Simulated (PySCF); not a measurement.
Start geometry of `CBCB(F)F` from a GFN2-xTB structure with every atom displaced at random (by about 0.01 Å) (Å):
```
atom  x, y, z in Å
C1     1.632   -0.274    0.589
B2     0.612   -0.178   -0.626
C3    -0.714    0.707   -0.525
B4    -1.794   -0.185    0.088
F5    -1.991   -0.367    1.381
F6    -2.691   -0.869   -0.641
H7     2.395    0.506    0.447
H8     2.149   -1.195    0.650
H9     1.143   -0.036    1.565
H10    0.832   -0.761   -1.606
H11   -0.534    1.552    0.157
H12   -0.998    1.073   -1.487
```

Q: What comes out of this run: PBE0-D3(BJ)/def2-SVP geometry optimisation, gas phase in PySCF?

A: 
```
atom  x, y, z in Å
C1     1.597   -0.180    0.624
B2     0.614   -0.110   -0.585
C3    -0.736    0.687   -0.520
B4    -1.787   -0.304    0.061
F5    -1.932   -0.478    1.365
F6    -2.556   -1.051   -0.710
H7     2.350    0.611    0.425
H8     2.166   -1.120    0.682
H9     1.145    0.050    1.600
H10    0.895   -0.681   -1.619
H11   -0.656    1.526    0.190
H12   -1.067    1.018   -1.515
```

The energy falls by 16.6 kJ/mol over 10 energy and gradient evaluations, the largest force component goes from 0.0331 to 4.3e-04 Eh/bohr, and the atoms move by 0.049 Å rms after alignment. The bond that changes most is B2–H10 (three-coordinate boron to B–H hydrogen), which lengthens by 0.053 Å. Bonds longer at the end by more than 0.005 Å: 5 of 11; shorter: 4. Among the angles that change most is F5–B4–F6, from 111.2° to 115.9°. Rotational constants go from 5929, 2042, 1750 to 5795, 2110, 1800 MHz. The orientation of the end geometry is arbitrary; only internal coordinates are fixed.

The run used 114 basis functions and 62 SCF cycles in all. On one thread, Arm Neoverse V2 (aarch64), no GPU, shared host, this took 41 s of wall time and 0.47 GiB of memory at its peak.

Whether it is a minimum is left open (no frequencies). The numbers are those of one conformer.
